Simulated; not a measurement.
Reactions of `CSC([SiH3])S`.

Computed with an electronic-structure code on PBE0-D4/def2-TZVP structures; ΔE is electronic, products minus reactants. CCSD(T)/CBS adds triple-zeta CCSD(T) − MP2 to the extrapolated MP2 energy (def2 sets, frozen cores). This one scheme is used for every species. For Br outer-core shells are correlated without core-valence functions, which leaves a few kJ/mol of doubt a bond. Scalar relativity is left out up to krypton. Each species was taken in one conformer, which may not be the lowest.

(1) Order these by ΔE at CCSD(T)/CBS, lowest first. (Best estimate.)
A. `CSC([SiH3])S` → `[SiH3]CSCS`
B. `CSC([SiH3])S` → `C[SiH2]CSS`
C. `CSC([SiH3])S` + `O[SiH](Br)O[SiH3]` → `[SiH3]O[SiH](Br)O[SiH3]` + `CSCS`
D. `CSC([SiH3])S` + H–F → `CSC(F)[SiH3]` + H₂S
E. `CSC([SiH3])S` + H₂O → `CSC(O)S` + SiH₄
F. `CSC([SiH3])S` → `CS[SiH](C)S`
G. `CSC([SiH3])S` + H₂ → `CSCS` + SiH₄
H. `CSC([SiH3])S` + H₂O → `OC([SiH3])S` + CH₃SH

Largest T1 diagnostic: 0.012, for `CSC(F)[SiH3]`.

Answers

(1) F (-231.3 kJ/mol), C (-114.3 kJ/mol), B (-70.6 kJ/mol), G (-28.9 kJ/mol), A (+3.7 kJ/mol), D (+46.7 kJ/mol), H (+67.0 kJ/mol), E (+77.7 kJ/mol).

Wall times of runs on species here: PBE0-D4/def2-TZVP relaxation (16 runs), 0.15 s to 4.5 min each. They ran on 2 to 4 threads of various AMD EPYC, Arm Neoverse and Intel Xeon processors (where recorded), plus one NVIDIA H100 GPU for one of the runs. Some shared hosts and GPUs; development build.
